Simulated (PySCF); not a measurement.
Caution: the highest occupied level lies above zero: the isolated polyanion is unbound against loss of an electron, or held by its Coulomb barrier alone, so the level follows the basis.

B3LYP has the VWN-RPA correlation part, as in Gaussian. Delta-SCF ions had no search for a lower state. 

## [B5H5]2- (charge -2, multiplicity 1)

Computed with B3LYP-D3(BJ)/def2-SVPD // PBE0-D3(BJ)/def2-SVPD in PySCF.

The HOMO comes out as 4.47 eV, the vertical detachment energy (Delta-SCF) is -2.65 eV and the total energy is -3457.69 eV. The cost comes out as about 3 core-minutes (a rough figure).

Bond lengths (Å): B1–B3 1.685, B1–B4 1.685, B1–B5 1.685, B1–H6 1.224, B2–B3 1.685, B2–B4 1.685, B2–B5 1.685, B2–H7 1.224, B3–B4 1.823, B3–B5 1.823, B3–H8 1.233, B4–B5 1.823, B4–H9 1.233, B5–H10 1.233. Angles (°): B3–B1–B4 65.5, B3–B1–B5 65.5, B3–B1–H6 141.4, B4–B1–B5 65.5, B4–B1–H6 141.3, B5–B1–H6 141.3, B3–B2–B4 65.5, B3–B2–B5 65.5, B3–B2–H7 141.3, B4–B2–B5 65.5, B4–B2–H7 141.4, B5–B2–H7 141.3, B1–B3–B2 102.7, B1–B3–B4 57.3, B1–B3–B5 57.3, B1–B3–H8 128.7, B2–B3–B4 57.2, B2–B3–B5 57.2, B2–B3–H8 128.6, B4–B3–B5 60.0, B4–B3–H8 150.0, B5–B3–H8 150.0, B1–B4–B2 102.7, B1–B4–B3 57.2, B1–B4–B5 57.2, B1–B4–H9 128.6, B2–B4–B3 57.3, B2–B4–B5 57.2, B2–B4–H9 128.7, B3–B4–B5 60.0, B3–B4–H9 150.0, B5–B4–H9 150.0, B1–B5–B2 102.7, B1–B5–B3 57.2, B1–B5–B4 57.3, B1–B5–H10 128.7, B2–B5–B3 57.3, B2–B5–B4 57.2, B2–B5–H10 128.7, B3–B5–B4 60.0, B3–B5–H10 150.0, B4–B5–H10 150.0.
Charge -2, spin multiplicity 1.
